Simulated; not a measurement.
Gas-phase electronic energies from the program, PBE0-D4/def2-TZVP geometries. CCSD(T)/CBS adds triple-zeta CCSD(T) − MP2 to the extrapolated MP2 energy (def2 sets, frozen cores). Functionals use def2-TZVPP. B3LYP here is the variant with VWN-RPA as its local correlation; programs differ in this. For Se outer-core shells are correlated without core-valence functions, which leaves a few kJ/mol of doubt a bond. Scalar relativity is left out up to krypton. One conformer a species, not always the lowest.

Consider the formal exchange of groups at a C–C bond: `FCC=[Se]` + `FCCF` → `FCC(F)CF` + `C=[Se]`.

**Question.** Is it downhill or uphill in electronic energy at CCSD(T)/CBS, and by how much? (Best estimate.)

**Answer.** The program gave: Nearly level: ΔE = +0.8 kJ/mol.

**Question.** What do these levels give: BLYP-D4, r2SCAN-D4, PBE0-D4, ωB97M-V, PBE, revPBE, r2SCAN, B3LYP, r2SCAN0, MP2/def2-SVP, HF/def2-TZVPP, CCSD/CBS(def2)? (Best estimate.)

**Answer.** The program gave: BLYP-D4 10.2, r2SCAN-D4 9.1, PBE0-D4 9.3, ωB97M-V 2.2, PBE 12.4, revPBE 13.2, r2SCAN 9.3, B3LYP 8.3, r2SCAN0 7.6, MP2/def2-SVP 0.3, HF/def2-TZVPP 0.9, CCSD/CBS(def2) 0.6 kJ/mol.

Largest T1 diagnostic among the species: 0.015.

Leaving LDA and LC-ωPBE aside and taking each functional with its dispersion term where it has one, the values, not all of them listed here, spread over 10.1 kJ/mol, from ωB97X-V to PBE-D4. At CCSD(T), def2-SVP lies −5.4 kJ/mol from the extrapolated value and def2-TZVPP −1.7 kJ/mol. From BLYP to BHLYP (50 % exact exchange), in def2-TZVPP and without D4, ΔE moves by −5.8 kJ/mol.

Wall-clock times of runs on species here (4 to 11 atoms): BLYP-D4/def2-TZVPP single point (4 runs), 0.45 to 2.2 s each; r2SCAN-D4/def2-TZVPP single point (4 runs), 1.2 to 6 s each; B97M-V/def2-TZVPP single point (4 runs), 2 to 11 s each; PBE0-D4/def2-TZVP vibrational analysis (4 runs), 11 s to 2.3 min each. They ran on 2 to 4 threads of Arm Neoverse V1 or Arm Neoverse V2. The hosts were shared, and the program was a development build.
